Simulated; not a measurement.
Lr49+, configuration [Kr] 4d10 4f8 (the NIST ground configuration). Method: non-relativistic Kohn-Sham, Tao-Mo meta-GGA, spin-unpolarised, spherical densities, point nucleus; meta-GGA in the generalised Kohn-Sham scheme; relativity is left out, which matters for an element this heavy; computed with a radial shooting solver on a logarithmic mesh with Libxc functionals.

Normalised radial functions P(r) = r R(r), r in bohr:

```
   r/bohr * 3s, o 4s, + 4f (the largest magnitude, 2.9, reaches the edge; | marks zero, & curves that meet)
0.0007009                             +o*
 0.001005                             + o*
  0.00144                             + o *
 0.002064                             +  o *
 0.002958                             +   o  *
  0.00424                             +    o  *
 0.006078                             +    o    *
 0.008711                             +    o    *
  0.01249                             +   o  *
   0.0179                             &*
  0.02565                     *  o    +
  0.03677              *     o        |+
   0.0527               *      o      | +
  0.07554                             | *o +
   0.1083                             |         + o         *
   0.1552                             |     o         +          *
   0.2224                o            |              *    +
   0.3188         o                   |  *            +
    0.457                   o         *      +
    0.655                            o*+
   0.9388                             &
```

3s: eigenvalue -7975.8 eV, 2 radial nodes at r = 0.0188, 0.0731 bohr, <r> = 0.150 bohr, 90 % of the charge inside 0.218 bohr. 4s: eigenvalue -3480.1 eV, 3 radial nodes at r = 0.0186, 0.0692, 0.175 bohr, <r> = 0.302 bohr, 90 % of the charge inside 0.426 bohr. 4f: eigenvalue -2662.1 eV, 0 radial nodes, <r> = 0.262 bohr, 90 % of the charge inside 0.391 bohr.

The calculation behind this took 0.11 s of wall time on one thread (processor not recorded).
